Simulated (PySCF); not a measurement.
## ThO2 at several levels of theory

Computed with PySCF 2.14.0 (density fitting, no spin-orbit coupling) at the geometry relaxed with PBE0:

```xyz
3
ThO2 (singlet)
Th    0.0276    0.4884    0.0000
O    -0.0270   -0.4766    1.6231
O    -0.0270   -0.4766   -1.6231
```

| level | basis | state | HOMO (eV) | gap (eV) | charge on Th1 (e) | population of f-type functions on Th1 (core shells left out) | dipole about the centre of mass (D) | largest force component (eV/Å) |
| --- | --- | --- | --- | --- | --- | --- | --- | --- |
| PBE0 | Th Stuttgart RSC 1997 with ECP60, O def2-SVP | singlet | -6.60 | 4.33 | 1.00 | 1.03 | 6.78 | 0.00 |
| wB97X | the same | singlet | -8.92 | 8.43 | 0.97 | 1.05 | 7.13 | 0.20 |
| BLYP | the same | singlet | -5.15 | 2.19 | 0.79 | 1.12 | 6.27 | 1.31 |
| r2SCAN | the same | singlet | -5.42 | 3.04 | 0.98 | 1.06 | 6.58 | 0.44 |
| PBE0 | Th Stuttgart RSC 1997 with ECP60, O def2-TZVP | singlet | -6.52 | 4.27 | 1.32 | 0.95 | 6.72 | 0.18 |
| PBE0 | Th cc-pVDZ-X2C, O x2c-SVPall | singlet | -6.54 | 4.28 | 0.77 | 1.08 | 6.79 | 0.04 |

Charges are Mulliken's, which hang on the basis. The relaxation used the grid (50, 194), these runs (75, 302) or, all-electron (x2c bases, spin-free X2C Hamiltonian), (99, 590).

What does HF with Th Stuttgart RSC 1997 with ECP60, O def2-SVP give here?

state singlet, HOMO (eV) -9.93, gap (eV) 9.43, charge on Th1 (e) 1.45, population of f-type functions on Th1 (core shells left out) 0.83, dipole about the centre of mass (D) 8.15, largest force component (eV/Å) 0.33. Time: 3.8 s on 2 threads of Intel(R) Xeon(R) Platinum 8375C CPU @ 2.90GHz (Ice Lake), with other jobs on the host, from an already converged density.

In the first row's basis the gap widens with exact exchange: 2.2 to 3.0 eV for BLYP, r2SCAN (none); 4.3 eV for PBE0 (a fixed share); 8.4 to 9.4 eV for wB97X, Hartree–Fock (rising or full at long range).
